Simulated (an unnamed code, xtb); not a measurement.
Two structures of CH3F2Ge+

We compare X, `[CH3][Ge+]([F])[F]`, a singlet, with Y, a singlet given by its coordinates. Both are isolated ions in the gas phase, relaxed with PBE0-D3(BJ)/def2-SVP.

X (Å):

```
atom    x (Å)    y (Å)    z (Å)
   C   0.7596  -0.1530   2.2705
   F  -0.4922  -1.9064  -0.0672
   F   2.2126  -1.4874  -0.2225
  Ge   0.8271  -1.1792   0.6756
   H  -0.0735  -0.5340   2.8809
   H   1.7352  -0.2452   2.7719
   H   0.5741   0.8918   1.9653
```

Y (Å):

```xyz
7

C     0.0069    0.4721   -0.7325
F    -0.9794   -0.0433    0.2222
F     0.8527   -1.1610    1.7514
Ge   -0.8496   -1.1438    1.9546
H    -0.2636    0.0190   -1.6915
H    -0.1290    1.5582   -0.7217
H     0.9894    0.1557   -0.3667
```

Close contacts (Å): C1–F2 1.47, F2–Ge4 2.06, F3–Ge4 1.71, C1–H5 1.09, C1–H6 1.09, C1–H7 1.10.

**Question.** Estimate which is lower in electronic energy at CCSD(T)/def2-TZVP, and by roughly how much.

**Answer.** The CCSD(T)/def2-TZVP calculation puts structure X lower, by 0.273 eV.

The same difference at several levels:

| level | geometry | E(Y) − E(X) (eV) | departure from the last row (eV) | job, with rough time for the two |
| --- | --- | --- | --- | --- |
| PBE0-D3(BJ)/def2-SVP | PBE0-D3(BJ)/def2-SVP | −0.033 | −0.306 | optimisation, 35 s |
| HF/def2-TZVP | PBE0-D3(BJ)/def2-SVP | +0.023 | −0.251 | part of the CCSD(T) run |
| MP2/def2-TZVP | PBE0-D3(BJ)/def2-SVP | +0.449 | +0.175 | part of the CCSD(T) run |
| CCSD(T)/def2-TZVP | PBE0-D3(BJ)/def2-SVP | +0.273 |  | single point, 2 min |

PBE0-D3(BJ)/def2-SVP puts the two in the other order. The largest departure from CCSD(T)/def2-TZVP is that of PBE0-D3(BJ)/def2-SVP, 0.306 eV. A small imaginary or near-zero mode remains, so no thermal terms are given. Levels run at GFN2-xTB geometries aren't shown.

The correlated steps freeze 12 core orbitals; the filled d shell of Ge is correlated, in a basis made for valence electrons. Run with the unnamed code; the last row on 2 threads of Arm Neoverse V1 on a shared host.
